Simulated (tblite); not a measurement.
Parent: `[CH3:1][c:2]1[n:3][n:4][c:5]([CH:6]2[CH2:7][CH2:8]2)[o:9]1` with N4–C5–C6–C7 -146°, C6H8N2O.

The geometries are computed with GFN2-xTB (gas phase). One conformer each, not checked by frequencies here.

```json
{"coordinate of the parent": "C1–C2", "value": "1.477 Å"}
{"coordinate of the parent": "C2–N3", "value": "1.289 Å"}
{"coordinate of the parent": "N3–N4", "value": "1.352 Å"}
{"coordinate of the parent": "N4–C5", "value": "1.294 Å"}
{"coordinate of the parent": "C5–C6", "value": "1.455 Å"}
{"coordinate of the parent": "C6–C7", "value": "1.508 Å"}
{"coordinate of the parent": "C7–C8", "value": "1.490 Å"}
{"coordinate of the parent": "C5–O9", "value": "1.356 Å"}
{"coordinate of the parent": "C2–O9", "value": "1.358 Å"}
{"coordinate of the parent": "C6–C8", "value": "1.508 Å"}
{"coordinate of the parent": "C1–C2–N3", "value": "127.8°"}
{"coordinate of the parent": "C1–C2–O9", "value": "120.6°"}
{"coordinate of the parent": "N3–C2–O9", "value": "111.6°"}
{"coordinate of the parent": "C2–N3–N4", "value": "107.4°"}
{"coordinate of the parent": "N3–N4–C5", "value": "107.1°"}
{"coordinate of the parent": "N4–C5–C6", "value": "126.8°"}
{"coordinate of the parent": "N4–C5–O9", "value": "111.6°"}
{"coordinate of the parent": "C6–C5–O9", "value": "121.6°"}
{"coordinate of the parent": "C5–C6–C7", "value": "119.3°"}
{"coordinate of the parent": "C5–C6–C8", "value": "119.2°"}
{"coordinate of the parent": "C7–C6–C8", "value": "59.2°"}
{"coordinate of the parent": "C6–C7–C8", "value": "60.4°"}
{"coordinate of the parent": "C6–C8–C7", "value": "60.4°"}
{"coordinate of the parent": "C2–O9–C5", "value": "102.4°"}
```

Q: How does the shared frame change in `[CH:1]#[C:2][c:3]1[n:4][n:5][c:6]([CH:7]2[CH2:8][CH2:9]2)[o:10]1` with N5–C6–C7–C8 -39°, C7H6N2O? Atoms pair as C1 = C2, C2 = C3, N3 = N4, N4 = N5, C5 = C6, C6 = C7, C7 = C8, C8 = C9, O9 = O10 (parent first).

A: 
```csv
parent,relative,value in the relative,change
C1–C2,C2–C3,1.403 Å,-0.074
C2–N3,C3–N4,1.299 Å,+0.010
N3–N4,N4–N5,1.341 Å,-0.011
N4–C5,N5–C6,1.299 Å,+0.005
C5–C6,C6–C7,1.455 Å,0.000
C6–C7,C7–C8,1.510 Å,+0.002
C7–C8,C8–C9,1.487 Å,-0.003
C5–O9,C6–O10,1.350 Å,-0.006
C2–O9,C3–O10,1.361 Å,+0.003
C6–C8,C7–C9,1.508 Å,0.000
C1–C2–N3,C2–C3–N4,127.2°,-0.6
C1–C2–O9,C2–C3–O10,121.2°,+0.6
N3–C2–O9,N4–C3–O10,111.5°,-0.1
C2–N3–N4,C3–N4–N5,107.1°,-0.3
N3–N4–C5,N4–N5–C6,107.4°,+0.3
N4–C5–C6,N5–C6–C7,127.7°,+0.9
N4–C5–O9,N5–C6–O10,111.7°,+0.1
C6–C5–O9,C7–C6–O10,120.6°,-1.0
C5–C6–C7,C6–C7–C8,118.2°,-1.1
C5–C6–C8,C6–C7–C9,118.3°,-0.9
C7–C6–C8,C8–C7–C9,59.0°,-0.2
C6–C7–C8,C7–C8–C9,60.4°,0.0
C6–C8–C7,C7–C9–C8,60.5°,+0.1
C2–O9–C5,C3–O10–C6,102.2°,-0.2
```

Of the parent's bonds, C1–C2 changes most (-0.074 Å). Bonds of the relative outside the shared frame: C1≡C2 1.200 Å.
